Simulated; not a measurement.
Results of a calculation; reference values are marked as such.
Species: Db III. Configuration: [Rn] 5f14 7s2 7p1 (not the ground configuration). Code: a radial shooting solver on a logarithmic mesh with Libxc functionals. Model: scalar-relativistic Kohn-Sham, r2SCAN, spin-unpolarised, spherical densities, finite nucleus; meta-GGA in the generalised Kohn-Sham scheme; Fermi nuclear charge, rms radius 5.96 fm (estimated from 0.836 A^(1/3) + 0.57 fm).

X-ray form factor f0, the Fourier transform of the density (f0(0) = 103):

sin(theta)/lambda (1/angstrom)  f0 (electrons)
0.05                                   101.764
0.1                                     98.557
0.15                                    94.345
0.2                                     89.803
0.25                                    85.188
0.3                                     80.595
0.4                                     71.824
0.5                                     64.141
0.6                                     57.761
0.8                                     48.168
1                                       41.329
1.25                                    34.996
1.5                                     30.003
2                                       22.148

The calculation behind this took 0.18 s on one thread (processor not recorded).
